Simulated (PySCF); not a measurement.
Job file and geometry (Å, from PBE0-D3(BJ)/def2-SVP) of an NMR shielding run on ZnMe2(bpy), C$_{12}$H$_{14}$N$_{2}$Zn, GIAO B3LYP/pcSseg-1 Zn:pcSseg-2 NMR shielding, non-relativistic, gas phase (PySCF 2.14.0, density-fitted response routines); density fitting, a coarse starting grid and PySCF grid level 2 are the driver's defaults:

```
$ OMP_NUM_THREADS=2 python probes_run.py task.json out

{"job": {"kind": "nmr", "xc": "B3LYP", "basis": {"default": "pcSseg-1", "Zn": "pcSseg-2"}, "pop": false}, "charge": 0, "multiplicity": 1}
Zn     1.625509    -0.005007     1.118836
C      0.975965    -0.058038     3.008991
H     -0.121921     0.048817     3.069965
H      1.411819     0.743971     3.630642
H      1.231758    -1.008230     3.511411
C      3.190012     0.055550    -0.124069
H      2.879654    -0.014261    -1.181818
H      3.911523    -0.760919     0.055050
H      3.760415     0.996228    -0.020436
N      0.136816     1.320209     0.083895
C      0.226688     2.644058     0.129137
C     -0.681365     3.480793    -0.513233
C     -1.721134     2.893141    -1.229931
C     -1.811854     1.506830    -1.277294
C     -0.855581     0.739977    -0.600617
C     -0.866199    -0.744198    -0.589000
C     -1.851749    -1.506723    -1.227305
C     -1.780388    -2.893348    -1.159357
C     -0.732360    -3.486253    -0.459557
C      0.203575    -2.653267     0.146696
N      0.134434    -1.329099     0.079465
H      1.063916     3.050824     0.705301
H     -0.572659     4.564843    -0.451111
H     -2.457167     3.509436    -1.750855
H     -2.617940     1.032341    -1.836752
H     -2.668050    -1.028880    -1.768945
H     -2.539887    -3.506345    -1.649692
H     -0.639490    -4.570673    -0.381228
H      1.046122    -3.063935     0.712341
```

Problem. What does the program print?

Solution. 
```
coarse grid: 114448 points
cycle   1  E = -2354.4357130368  dE =  1.869e+00  |g| = 1.309e+00  |ddm| = 5.316e+00
cycle   2  E = -2354.0723501654  dE =  3.634e-01  |g| = 2.323e+00  |ddm| = 1.932e+00
cycle   3  E = -2354.6349472953  dE = -5.626e-01  |g| = 1.884e-01  |ddm| = 1.186e+00
cycle   4  E = -2354.6396202486  dE = -4.673e-03  |g| = 1.042e-01  |ddm| = 2.782e-01
cycle   5  E = -2354.6419206545  dE = -2.300e-03  |g| = 4.807e-02  |ddm| = 1.374e-01
cycle   6  E = -2354.6425342866  dE = -6.136e-04  |g| = 8.776e-03  |ddm| = 4.817e-02
cycle   7  E = -2354.6425458114  dE = -1.152e-05  |g| = 4.365e-03  |ddm| = 1.085e-02
cycle   8  E = -2354.6425504232  dE = -4.612e-06  |g| = 1.255e-03  |ddm| = 5.121e-03
final grid: 244728 points
cycle   9  E = -2354.6425169553  dE =  1.375e-06  |g| = 2.796e-03  |ddm| = 5.216e-03
cycle  10  E = -2354.6425086301  dE =  8.325e-06  |g| = 6.466e-03  |ddm| = 8.828e-03
cycle  11  E = -2354.6425189002  dE = -1.027e-05  |g| = 2.669e-04  |ddm| = 6.197e-03
cycle  12  E = -2354.6425189163  dE = -1.608e-08  |g| = 5.946e-05  |ddm| = 2.780e-04
cycle  13  E = -2354.6425189170  dE = -7.722e-10  |g| = 1.988e-05  |ddm| = 6.941e-05
converged SCF energy = -2354.6425189170

GIAO shielding tensors (ppm)
atom      isotropic    diamagn.    paramagn.     s11        s22        s33       span
  0 Zn    1426.894    2527.463   -1100.569   1118.631   1162.529   1999.522    880.892
  1 C      193.740     248.007     -54.266    191.263    193.948    196.011      4.749
  2 H       32.880      33.476      -0.596     27.838     32.343     38.459     10.621
  3 H       32.103      30.145       1.958     26.744     28.859     40.707     13.962
  4 H       32.205      30.607       1.598     26.751     29.390     40.473     13.722
  5 C      194.288     247.912     -53.625    191.364    194.494    197.006      5.643
  6 H       32.813      33.386      -0.573     27.785     32.155     38.498     10.714
  7 H       32.101      30.132       1.969     26.697     28.893     40.713     14.016
  8 H       32.181      30.524       1.657     26.717     29.353     40.472     13.755
  9 N      -81.968     337.708    -419.676   -373.625   -147.182    274.902    648.527
 10 C       23.765     249.313    -225.548    -86.783     15.270    142.808    229.591
 11 C       49.797     259.160    -209.363    -61.111     41.765    168.738    229.849
 12 C       36.386     252.031    -215.644    -78.819     15.572    172.407    251.226
 13 C       53.859     257.000    -203.141    -53.786     43.616    171.746    225.533
 14 C       23.340     250.623    -227.282    -77.605     14.203    133.422    211.027
 15 C       23.324     250.623    -227.299    -77.704     14.215    133.461    211.165
 16 C       53.852     256.997    -203.146    -53.840     43.682    171.713    225.554
 17 C       36.396     251.986    -215.591    -78.752     15.527    172.412    251.164
 18 C       49.809     259.204    -209.395    -61.170     41.872    168.724    229.894
 19 C       23.738     249.278    -225.540    -86.815     15.244    142.786    229.601
 20 N      -81.859     337.686    -419.546   -373.347   -147.078    274.847    648.194
 21 H       22.522      32.152      -9.630     17.088     21.154     29.324     12.236
 22 H       24.138      28.733      -4.595     20.969     24.441     27.004      6.035
 23 H       23.555      28.266      -4.711     19.999     24.137     26.530      6.531
 24 H       23.293      34.197     -10.904     17.927     23.251     28.701     10.773
 25 H       23.291      34.196     -10.905     17.925     23.246     28.703     10.778
 26 H       23.559      28.247      -4.688     19.995     24.146     26.536      6.541
 27 H       24.136      28.732      -4.596     20.974     24.434     27.000      6.027
 28 H       22.519      32.125      -9.606     17.090     21.165     29.300     12.210
```

Problem. Turn these shieldings into chemical shifts. Referencing at the same level of theory: ¹³C (σ = 179.24 ppm) and ¹H (σ = 31.38 ppm) vs TMS; NH3 for ¹⁵N (σ = 263.54 ppm).

Solution. Averaging equivalent atoms: C 14/15: 155.9; C 10/19: 155.5; C 12/17: 142.8; C 11/18: 129.4; C 13/16: 125.4; C 1/5: -14.8; H 21/28: 8.86; H 24/25: 8.09; H 23/26: 7.83; H 22/27: 7.25; H 2/3/4/6/7/8: -1.00; N 9/20: 345.4 ppm. No reference was computed at this level for Zn. Experimental scales use liquid or dissolved standards, which lie at an offset from isolated NH3 (liquid NH3: subtract about 20 ppm). Unscaled 15N shifts of sp2 nitrogen often come out too high even then, by a few to some tens of ppm.

Size and cost of the density-fitted run: 381 basis functions; peak memory 3.4 GiB.

Run time: the B3LYP/pcSseg-1 Zn:pcSseg-2 NMR shielding run behind this (29 atoms in its input) took 74 s on 2 threads of Intel Xeon 6975P-C. The host was shared with other jobs, which can slow a run.
